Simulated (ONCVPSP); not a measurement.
# Pseudopotential generation for zinc (Zn): ONCV, PBE, scalar-relativistic.

ONCVPSP 4.0.1 input, shortened (lines: element, Z, core and valence counts, functional; n l f; lmax; l rc ep ncon nbas qcut; lloc lpopt rc5 dvloc0; l nproj debl; icmod fcfact rcfact), PBE, scalar-relativistic:

```
  Zn 30.00    5    2        4      upf
    1    0    2.00
    2    0    2.00
    2    1    6.00
    3    0    2.00
    3    1    6.00
    3    2   10.00
    4    0    2.00
    2
    0    1.95    0.00    3    6    4.00
    1    1.85    0.09    3    7    4.70
    2    0.70    0.00    4    8   14.20
    4    4    0.55    0.00
    0    1    3.00
    1    2    2.10
    2    2    1.30
    2    0.25    0.80
```

Results:

```
Cutoffs needed             : 444 Ha and 515 Ha (the cutoffs (Ha) at which the residual kinetic energy of the hardest occupied pseudo-wave falls to 1 and 0.1 mHa per electron)
Ghost test                 : ghosts flagged at negative energy: s at -388.3 eV, p at -17.0 eV; GHOST(+) flags only above 600 eV; a true bound ghost makes a file unfit for plane-wave use
Configuration tests        : 1 of 4 tests not solved or not reliable
rms error of d²Exc/dni dnj : 8.69 mHa without and 5.12 mHa with the model core
```

Generation and tests took about 8 s on one core of a shared server CPU.
